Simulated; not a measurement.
Question: The mean radii <r> (bohr) of the occupied orbitals of an atom or ion are listed with their occupations. Calculated with a radial shooting solver on a logarithmic mesh with Libxc functionals: Dirac Kohn-Sham, PBE, spin-unpolarised, spherical densities, finite nucleus; Fermi nuclear charge, rms radius of each element as measured or else 0.836 A^(1/3) + 0.57 fm.

orbital  occ.       <r>
1s1/2       2  0.009826
2s1/2       2   0.04028
2p1/2       2   0.03121
2p3/2       4   0.04461
3s1/2       2    0.1068
3p1/2       2   0.09862
3p3/2       4    0.1225
3d3/2       4    0.1044
3d5/2       6    0.1109
4s1/2       2    0.2292
4p1/2       2    0.2246
4p3/2       4    0.2681
4d3/2       4    0.2595
4d5/2       6    0.2710
4f5/2       6    0.2503
4f7/2       8    0.2557
5s1/2       2    0.4539
5p1/2       2    0.4610
5p3/2       4    0.5466
5d3/2       4    0.5783
5d5/2       6    0.6040
6s1/2       2    0.9310
6p1/2       2    0.9942
5f5/2       6    0.7031
5f7/2       8    0.7202
6p3/2       4     1.231
6d3/2       4     1.633
7s1/2       1     2.350
6d5/2       6     1.765
6f5/2       1     17.34

Name the element and its charge. Open shells, if any, fill j = l - 1/2 first.

Answer: Z = 112, copernicium, charge 0: Cn in [Rn] 5f14 6d10 7s1 6f1. The 1s radius gives Z: for a bare nucleus <r> = (2 gamma + 1)/(2Z) with gamma = sqrt(1 - (Z/c)^2), 0.009609 bohr for Z = 112, and screening makes it slightly larger (0.009826 here). The occupations add up to 112, and the charge is Z minus that.

Timing: the run behind this took 0.37 s (wall time) on one thread (processor not recorded).
